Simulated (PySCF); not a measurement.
**Computed structure and properties of [ThOCl]+**

System: [ThOCl]+ (singlet); start: template (Cs). Method: PySCF 2.14.0, RKS PBE0, Th Stuttgart RSC 1997 with ECP60, O def2-SVP, Cl def2-SVP; non-relativistic Hamiltonian with scalar-relativistic core potentials where named; density fitting; no spin-orbit coupling.

Input of the relaxation:

```python
mol = gto.M(atom='''
Th     0.20228     0.00000    -0.17479
O      1.86788     0.00000     0.57061
Cl    -2.19662     0.00000     0.89881''',
    basis={'Th': 'Stuttgart RSC 1997', 'O': 'def2-SVP', 'Cl': 'def2-SVP'},
    ecp={'Th': 'Stuttgart RSC 1997'},
    charge=1, spin=0)
mf = dft.RKS(mol, xc='PBE0')
mf.grids.atom_grid = (50, 194)  # f atoms: unpruned, at least (60, 302)
mf = mf.density_fit()  # fitting sets: Th AutoAux, O def2-universal-JKFIT, Cl def2-universal-JKFIT
mf.conv_tol = 1e-08; mf.max_cycle = 55
mf.kernel(dm0)  # dm0: converged density of the start geometry
# quasi-Newton relaxation in Cartesian coordinates to a largest gradient under 0.00045 Eh/bohr, steps kept in the point group
```

Run from Python with OMP_NUM_THREADS=2; the lines above give its settings. Where DIIS fails, smearing, a level shift and second-order steps follow.
It took 38 s on 2 threads of Arm Neoverse V1, with other jobs on the host, from the converged density of the start.

Course of the relaxation:

```
step  energy above end (eV)  largest force component within the symmetry (eV/Å)
   0                 0.1300                                               1.029
   1                 0.0695                                               0.550
   2                 0.0397                                               0.362
   3                 0.0164                                               0.654
   4                 0.0057                                               0.657
   5                 0.0003                                               0.090
   6                 0.0000                                               0.012
   7                 0.0000                                               0.004
```

Relaxed geometry (Cs):

```xyz
3

Th    0.1873    0.0000   -0.3571
O     1.6560    0.0000    0.6968
Cl   -1.9698    0.0000    0.9549
```

```tsv
contact	Å
Th1–O2 (O)	1.808
Th1–Cl3 (Cl)	2.525
```

On the finer grid (75, 302):

```
HOMO                                                          : -13.73 eV
LUMO                                                          : -7.85 eV
Dipole about the centre of mass                               : 6.12 D
Set of Mulliken populations of Th1 outside the core potential : s 4.11, p 12.05, d 11.54, f 0.83
D3(BJ) dispersion energy (not in the energies)                : -0.075 eV
```

| atom | Mulliken (e) | Löwdin (e) | spin (e) |
| --- | --- | --- | --- |
| Th1 | 1.47 | 0.33 | 0.00 |
| O2 | -0.37 | 0.15 | 0.00 |
| Cl3 | -0.10 | 0.52 | 0.00 |

On the grid (50, 194), as all that follows. Harmonic modes: a minimum; lowest 118 cm⁻¹ (negative: unstable), highest 958 cm⁻¹, zero-point energy 0.090 eV.

Rigid scan of O along the line from its metal:

(distance to O2 (Å), energy (eV)): (1.51, 3.663), (1.61, 1.371), (1.71, 0.293), (1.81, 0.000), (1.91, 0.220), (2.01, 0.766), (2.11, 1.509), (2.26, 2.804)

Taking off one Cl (charge -1, singlet; the rest: singlet) in vacuum, both parts rigid, costs 14.73 eV; the small basis without counterpoise inflates it. Most of it is the attraction of opposite charges; other ways to part are cheaper, and one spin state was tried for the rest.

Rigid scan of Cl along the line from its metal:

distance to Cl3 (Å), energy (eV) and a bar:
```
     2.22      0.993 #######
     2.32      0.387 ###
     2.42      0.085 #
     2.52      0.000 
     2.62      0.067 
     2.72      0.241 ##
     2.92      0.779 #####
     3.22      1.775 ############
     3.62      3.061 #####################
     4.12      4.337 ##############################
```

One start shape was tried, so this needn't be the lowest isomer.

No other spin state of this charge was computed.
